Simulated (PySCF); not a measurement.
## NMR parameters of Ge(CF3)2H2

Ge(CF3)2H2, C2H2F6Ge, point group C1.

Geometry:
```tsv
atom	x (Å)	y (Å)	z (Å)
Ge1	-0.666	0.027	-0.540
C2	-0.746	-0.082	1.449
F3	-2.016	-0.079	1.873
F4	-0.128	0.955	2.021
F5	-0.171	-1.198	1.905
C6	1.265	0.044	-1.042
F7	1.912	-0.992	-0.502
F8	1.873	1.161	-0.631
F9	1.412	-0.033	-2.370
H10	-1.317	1.333	-0.998
H11	-1.319	-1.221	-1.134
```

GIAO calculations in PySCF 2.14 on the PBE0-D3(BJ)/def2-SVP structure: isolated species, non-relativistic, equivalent atoms averaged; basis pcSseg-1 (pcSseg-2 on Ge).

(1) Give the isotropic shieldings (ppm) with B3LYP, PBE, PBE0.

(2) And the chemical shifts, against references computed in the same way?

(3) Which part of the shielding of Ge1 depends on the functional?

(4) What couplings does PBE/pcJ-1 (pcSseg-1 on Ge) (spin–dipole term only in couplings to heteroatoms) give?

Answers

(1) 
```json
{"atoms": "Ge1", "environment": "germanium bonded to 2 C, 2 H", "B3LYP": "1487", "PBE": "1475", "PBE0": "1525"}
{"atoms": "F3/F4/F5/F7/F8/F9", "environment": "fluorine of a CF3 group", "B3LYP": "232.9", "PBE": "215.4", "PBE0": "236.8"}
{"atoms": "C2/C6", "environment": "CF3 carbon", "B3LYP": "42.0", "PBE": "40.1", "PBE0": "49.8"}
{"atoms": "H10/H11", "environment": "hydrogen on a germanium bonded to 2 C", "B3LYP": "27.01", "PBE": "26.77", "PBE0": "26.85"}
{"atoms": "HOMO–LUMO gap (eV)", "environment": "–", "B3LYP": "9.08", "PBE": "7.19", "PBE0": "9.58"}
```

(2) 
```tsv
atoms	nucleus, reference	B3LYP	PBE	PBE0
F3/F4/F5/F7/F8/F9	$^{19}$F, CFCl3	-60.9	-70.6	-59.6
C2/C6	$^{13}$C, TMS	137.2	139.9	134.6
H10/H11	$^{1}$H, TMS	4.37	4.43	4.42
```

(3) Diamagnetic: B3LYP 2760, PBE 2760, PBE0 2760 ppm; paramagnetic: B3LYP -1272, PBE -1286, PBE0 -1236 ppm. The diamagnetic part, set mainly by inner electrons, hardly moves; the paramagnetic part goes with low-lying magnetically allowed excitations and carries the spread.

(4) $^{1}J$(C2,F3) = -429.7, $^{2}J$(H10,H11) = 11.8, $^{2}J$(C2,H10) = 9.5, $^{2}J$(F3,F4) = 9.4, $^{3}J$(F3,H10) = 5.5, $^{3}J$(C2,F7) = 4.6 Hz (averaged over equivalent pairs; isotopes $^{13}$C, $^{19}$F, $^{1}$H).

Relativistic effects, spin–orbit coupling among them, are left out; they matter for Ge and for the light atoms bonded to it. Unscaled 19F shifts against computed CFCl3 carry errors that often reach 10 to 50 ppm.

Wall time of the runs with 11 atoms in the input: B3LYP/pcSseg-1 Ge:pcSseg-2 NMR shielding, 33 s; PBE/pcSseg-1 Ge:pcSseg-2 NMR shielding, 36 s; PBE0/pcSseg-1 Ge:pcSseg-2 NMR shielding, 40 s; PBE/pcJ-1 Ge:pcSseg-1 indirect spin-spin coupling, 62 s. They ran on one thread of Arm Neoverse V2. Each time covers all that its run computed. The hosts were shared with other jobs.
